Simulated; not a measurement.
Someone proposes this structure and relaxes it. C3H10Ga2 (intended: SMILES CC[CH]([GaH2])[GaH2]), torsions set: C1-C2-C3-Ga4 = -60 deg, H6-C1-C2-C3 = 0 deg, Ga5-C3-Ga4-H12 = -120 deg.

```xyz
15

C     -1.2225     0.6865    -1.2404
C     -0.2478    -0.3513    -0.8059
C      0.0728    -0.3029     0.6670
Ga     0.8612     1.5091     1.0725
Ga     1.3640    -1.7331     1.1109
H     -1.5032     1.2877    -0.3341
H     -2.1837     0.2750    -1.6282
H     -0.7400     1.3947    -1.9690
H     -0.6861    -1.3441    -1.0254
H      0.7201    -0.2523    -1.3332
H     -0.8620    -0.3905     1.2778
H      0.0973     2.4264     2.1380
H      1.5421     2.3025    -0.0575
H      1.9492    -2.6456    -0.1112
H      0.8386    -2.8624     2.2389
```
Charge 0, spin multiplicity 1.

Calculation: B3LYP (VWN5)/def2-TZVP, restricted.

After 19 energy evaluations the energy has fallen by 31.0 kcal/mol and the intended bonds are there. The end point (C1): minimum. The set torsions now read -64, -58, -74°.

Final geometry:
```xyz
15

C     -1.4018     0.6868    -1.3562
C     -0.3492    -0.3448    -0.9436
C      0.0444    -0.2645     0.5436
Ga     0.9361     1.4267     1.0779
Ga     1.1154    -1.8132     1.1837
H     -2.3127     0.5775    -0.7614
H     -1.6759     0.5797    -2.4087
H     -1.0333     1.7078    -1.2143
H     -0.7325    -1.3417    -1.1901
H      0.5415    -0.2138    -1.5659
H     -0.8385    -0.3095     1.1989
H      0.9069     1.9069     2.5771
H      1.7261     2.2622    -0.0023
H      1.7535    -2.8022     0.1350
H      1.3200    -2.0582     2.7264
```

The multiplicity was held at 1; other spin states were not compared, and one may lie lower. Bonds are judged by distance (1.2 times the sum of covalent radii, 1.32 for bridging hydrogen, 1.5 where pieces are held stiffly; atoms across a flat four-ring of two O, N, S or halogen bridges, and doubly bridged s-block atoms, are not joined).
